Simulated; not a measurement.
`Cl[SiH2][GeH2][Cl]` + `NC[SiH3]` → `[SiH3]CN[SiH2]Cl` + `[Cl][GeH3]`  (cleavage of the Si–Ge bond)

Calculated with an electronic-structure code (gas phase, PBE0-D4/def2-TZVP geometries, no zero-point term in ΔE). CBS: MP2 limit from def2 TZ/QZ plus the TZ coupled-cluster correction, frozen cores. Functionals use def2-TZVPP. B3LYP here is the variant with VWN-RPA as its local correlation; programs differ in this. For Ge outer-core shells are correlated without core-valence functions, which leaves a few kJ/mol of doubt a bond. Scalar relativity is left out up to krypton. Each species was taken in one conformer, which may not be the lowest.

```tsv
level	ΔE (kJ/mol)	difference from CCSD(T)/CBS
r2SCAN-D4	-53.2	2.2
PBE0-D4	-46.8	8.6
ωB97X-V	-56.0	-0.6
ωB97M-V	-58.4	-3.0
PBE	-41.5	13.9
r2SCAN	-52.6	2.8
PBE0	-46.0	9.4
B3LYP	-53.9	1.5
HF/def2-TZVPP	-67.2	-11.8
MP2/def2-TZVPP	-62.5	-7.1
CCSD(T)/def2-TZVPP	-57.4	-2.0
HF/def2-QZVPP	-68.8	-13.4
MP2/def2-QZVPP	-61.9	-6.5
SCS-MP2/def2-QZVPP	-63.3	-7.9
HF/CBS(def2)	-69.1	-13.7
CCSD/CBS(def2)	-56.1	-0.7
CCSD(T)/CBS	-55.4	0
```

Largest T1 diagnostic among the species: 0.011.

In def2-TZVPP, CCSD(T) changes the Hartree–Fock value by +9.8 kJ/mol (the triples alone add +0.7 kJ/mol) and MP2 changes it by +4.7 kJ/mol. From PBE to PBE0 (25 % exact exchange), in def2-TZVPP and without D4, ΔE moves by −4.5 kJ/mol.

CCSD(T)/CBS has its own doubt, a few kJ/mol and more with outer-core shells, so smaller differences from it don't rank the levels.

Wall-clock times of runs on species here (5 to 13 atoms): PBE0-D4/def2-TZVPP single point (4 runs), 1.1 to 5.5 s each; B97M-V/def2-TZVPP single point (3 runs), 2.5 to 7.5 s each; MP2/def2-QZVPP single point (4 runs), 6 to 50 s each; PBE0-D4/def2-TZVP vibrational analysis (3 runs), 14 to 88 s each. They ran on 2 to 4 threads of Arm Neoverse V1 or Arm Neoverse V2 (where recorded). Some hosts were shared, so the times are rough. The program was a development build.
